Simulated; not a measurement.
Reactions of CH₉AlOSi₂, SMILES `[SiH3]C[O][AlH][SiH3]`.

Isolated molecules relaxed with PBE0-D4/def2-TZVP; ΔE leaves out vibrations. CCSD(T)/CBS is the MP2 limit (def2-TZVPP, def2-QZVPP) plus CCSD(T) − MP2 in def2-TZVPP, frozen cores. This one scheme is used for every species. Elements past krypton have def2 core potentials. For Se, Sn outer-core shells are correlated without core-valence functions, which leaves a few kJ/mol of doubt a bond. Scalar relativity is left out up to krypton. One conformer a species, not always the lowest.

Order these by ΔE at CCSD(T)/CBS, lowest first. (An estimate is asked.)
A. `[SiH3]C[O][AlH][SiH3]` + `[AlH2][CH2][SiH3]` → `[SiH3][CH2][AlH][SiH3]` + `[AlH2][O]C[SiH3]`
B. `[SiH3]C[O][AlH][SiH3]` + `[OH][Sn][F]` → `[F][Sn][O][SiH3]` + `[AlH2][O]C[SiH3]`
C. `[SiH3]C[O][AlH][SiH3]` + `CCO` → `[CH3][AlH][SiH3]` + `OCOC[SiH3]`
D. `[SiH3]C[O][AlH][SiH3]` + H₂ → `[AlH2][O]C[SiH3]` + SiH₄
E. `[SiH3]C[O][AlH][SiH3]` + `[SiH3][SeH]` → `[SiH3]C[SiH2][SeH]` + `[OH][AlH][SiH3]`
F. `[SiH3]C[O][AlH][SiH3]` + `[OH][SnH]([F])[F]` → `[F][SnH]([F])[O][SiH3]` + `[AlH2][O]C[SiH3]`

E (-128.4 kJ/mol), B (-104.1 kJ/mol), F (-92.4 kJ/mol), D (-12.3 kJ/mol), A (+4.0 kJ/mol), C (+145.1 kJ/mol).

Largest T1 diagnostic: 0.018, for `[OH][Sn][F]`.

Wall times of runs on species here (2 to 14 atoms): PBE0-D4/def2-TZVPP single point (16 runs), 0.05 to 6.5 s each; PBE0-D4/def2-TZVP vibrational analysis (12 runs), 0.15 s to 3.6 min each. They ran on 2 to 4 threads of various Arm Neoverse and Intel Xeon processors (where recorded). Some hosts were shared, and the program was a development build.
